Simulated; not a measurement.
All-electron atom: Cr II in [Ar] 3d5 (the NIST ground configuration). All-electron calculation, non-relativistic Kohn-Sham, r2SCAN, spin-polarised, spherical densities, point nucleus; open shells are filled with parallel spins first; meta-GGA in the generalised Kohn-Sham scheme. Program: a radial shooting solver on a logarithmic mesh with Libxc functionals.

Normalised radial functions P(r) = r R(r), r in bohr:

| r | 2p down | 3s down | 3d up |
|---|---|---|---|
| 0.002097 | 0.0018 | 0.0505 | 0.0000 |
| 0.002688 | 0.0029 | 0.0638 | 0.0000 |
| 0.003444 | 0.0048 | 0.0802 | 0.0000 |
| 0.004413 | 0.0078 | 0.1004 | 0.0000 |
| 0.005656 | 0.0126 | 0.1247 | 0.0000 |
| 0.007247 | 0.0203 | 0.1536 | 0.0000 |
| 0.009287 | 0.0325 | 0.1870 | 0.0001 |
| 0.012 | 0.0525 | 0.2253 | 0.0002 |
| 0.01537 | 0.0828 | 0.2643 | 0.0003 |
| 0.0197 | 0.1293 | 0.3013 | 0.0006 |
| 0.02525 | 0.1989 | 0.3302 | 0.0013 |
| 0.03235 | 0.3007 | 0.3419 | 0.0025 |
| 0.04146 | 0.4446 | 0.3242 | 0.0050 |
| 0.05312 | 0.6391 | 0.2633 | 0.0096 |
| 0.06808 | 0.8869 | 0.1475 | 0.0182 |
| 0.08724 | 1.1785 | -0.0261 | 0.0336 |
| 0.1118 | 1.4846 | -0.2421 | 0.0600 |
| 0.1433 | 1.7491 | -0.4559 | 0.1030 |
| 0.1836 | 1.8976 | -0.5936 | 0.1691 |
| 0.2371 | 1.8532 | -0.5647 | 0.2668 |
| 0.3039 | 1.5921 | -0.3117 | 0.3900 |
| 0.3894 | 1.1689 | 0.1385 | 0.5322 |
| 0.499 | 0.7067 | 0.6611 | 0.6743 |
| 0.6395 | 0.3388 | 1.0550 | 0.7866 |
| 0.8195 | 0.1236 | 1.1618 | 0.8352 |
| 1.05 | 0.0316 | 0.9752 | 0.8048 |
| 1.346 | 0.0052 | 0.6377 | 0.7089 |
| 1.724 | 0.0005 | 0.3221 | 0.5722 |
| 2.21 | 0.0000 | 0.1207 | 0.4215 |
| 2.832 | 0.0000 | 0.0314 | 0.2786 |
| 3.629 | 0.0000 | 0.0052 | 0.1596 |
| 4.65 | 0.0000 | 0.0005 | 0.0753 |

2p down: eigenvalue -568.79 eV, 0 radial nodes, <r> = 0.260 bohr, 90 % of the charge inside 0.426 bohr. 3s down: eigenvalue -77.710 eV, 2 radial nodes at r = 0.0844, 0.364 bohr, <r> = 0.915 bohr, 90 % of the charge inside 1.37 bohr. 3d up: eigenvalue -11.070 eV, 0 radial nodes, <r> = 1.36 bohr, 90 % of the charge inside 2.40 bohr.

Run time: the calculation behind this took 0.11 s (wall time) on one thread (processor not recorded).
